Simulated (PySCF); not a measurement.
# A series of derivatives of CC([SiH3])[SiH3]

Parent skeleton `[CH3:1][CH:2]([SiH3:3])[SiH3:4]`; one hydrogen on atom 1 is replaced by X. Hydrogens on one atom are averaged.

No solvent, one conformer, averaged over atoms made equivalent by symmetry, fast rotation or ring inversion, non-relativistic. Shielding tensors at PBE0/pcSseg-1 (GIAO); structure optimised with GFN2-xTB; PySCF.

Shifts are taken against calculated references (same method and geometry level): TMS for $^{13}$C (186.93 ppm) and $^{29}$Si (349.16 ppm) and $^{1}$H (31.72 ppm).

Parent (X = H): C1 16.6, C2 -2.8, Si3/Si4 -63.1, H(C1) 1.32, H(C2) 0.30, H(Si3)/H(Si4) 3.90 ppm. Effects are Δδ = δ(X) − δ(H), positive for deshielding.

Known members:
```json
{"X": "CH2OCH3", "C1": "+17.3", "C2": "+5.7", "Si3/Si4": "-6.0", "H(C1)": "+0.41", "H(C2)": "-0.12", "H(Si3)/H(Si4)": "-0.02"}
{"X": "COCH3", "C1": "+29.0", "C2": "-0.2", "Si3/Si4": "-4.8", "H(C1)": "+1.14", "H(C2)": "-0.19", "H(Si3)/H(Si4)": "+0.12"}
```

Four more derivatives gave (Δδ, ppm):
| compound | C1 | C2 | Si3/Si4 | H(C1) | H(C2) | H(Si3)/H(Si4) |
| --- | --- | --- | --- | --- | --- | --- |
| 1 | +24.4 | +8.8 | -4.9 | +1.87 | +0.71 | +0.09 |
| 2 | +25.2 | -1.1 | -1.8 | +1.96 | +0.16 | +0.09 |
| 3 | +32.3 | +13.5 | -9.0 | +1.72 | +0.14 | +0.01 |
| 4 | +20.5 | +2.1 | -3.5 | +1.12 | +0.01 | +0.14 |

Their substituents are COCF3, COOCH3, NHSiH3, SCF3. Which is which?

Results:

1: X = SCF3 (FC(F)(F)SCC([SiH3])[SiH3]); 2: X = COCF3 (O=C(CC([SiH3])[SiH3])C(F)(F)F); 3: X = NHSiH3 ([SiH3]NCC([SiH3])[SiH3]); 4: X = COOCH3 (COC(=O)CC([SiH3])[SiH3]).

Run times: 7 timed runs behind this (PBE0/pcSseg-1 NMR shielding; inputs of 14 to 21 atoms) took 11 s to 1.7 min of wall time each (median 83 s), on one thread of Arm Neoverse V1 or Intel Xeon at 2.7 GHz. The hosts were shared, so the times are rough.
